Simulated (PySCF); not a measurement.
The aim was a calculation of Cl5Nb, charge +1, doublet, at a GFN2-xTB geometry (such geometries of metal compounds can be far from the true shape) (the multiplicity is a formal guess) (core potentials on Nb) with DF-SCAN/def2-SV(P) run with PySCF.

Input for PySCF:
```python
from pyscf import gto, scf, dft

mol = gto.Mole()
mol.atom = '''
Nb    0.02729002    0.16592046   -0.13871072
Cl    1.97824464   -0.18680081   -1.05168105
Cl    0.62431961   -1.30473457    1.84570697
Cl    0.62431961   -1.30473457    1.84570697
Cl   -1.22195116    0.76817675   -1.85553039
Cl   -1.47094980   -1.62636147    0.27666815
Cl    0.02451960    1.94955898    1.11937393
'''
mol.basis = 'def2-sv(p)'
mol.ecp = {'Nb': 'def2-sv(p)'}
mol.charge = 1
mol.spin = 1
mol.verbose = 4
mol.build()

mf = dft.UKS(mol)
mf.xc = 'scan'
mf = mf.density_fit(auxbasis='def2-universal-jkfit')
mf.kernel()
```

What the program printed (banner, timings and long lists left out):

```
Traceback (most recent call last):
  File "input.py", line 18, in <module>
  File "site-packages/pyscf/gto/mole.py", line 2604, in build
  File "site-packages/pyscf/gto/mole.py", line 2392, in nelec
RuntimeError: Electron number 114 and spin 1 are not consistent
Note mol.spin = 2S = Nalpha - Nbeta, not 2S+1
```

Question: What went wrong, and how is it mended?

Answer: The line of atom 3 was pasted twice. The program stops before any SCF cycle: `RuntimeError: Electron number 114 and spin 1 are not consistent`. Mend: delete the second copy.
```diff
 mol.atom = '''
-Nb    0.02729002    0.16592046   -0.13871072
-Cl    1.97824464   -0.18680081   -1.05168105
-Cl    0.62431961   -1.30473457    1.84570697
-Cl    0.62431961   -1.30473457    1.84570697
-Cl   -1.22195116    0.76817675   -1.85553039
-Cl   -1.47094980   -1.62636147    0.27666815
-Cl    0.02451960    1.94955898    1.11937393
+    Nb    0.027290    0.165920   -0.138711
+    Cl    1.978245   -0.186801   -1.051681
+    Cl    0.624320   -1.304735    1.845707
+    Cl   -1.221951    0.768177   -1.855530
+    Cl   -1.470950   -1.626361    0.276668
+    Cl    0.024520    1.949559    1.119374
 '''
```
The mended run converges to -2357.34669 Eh.
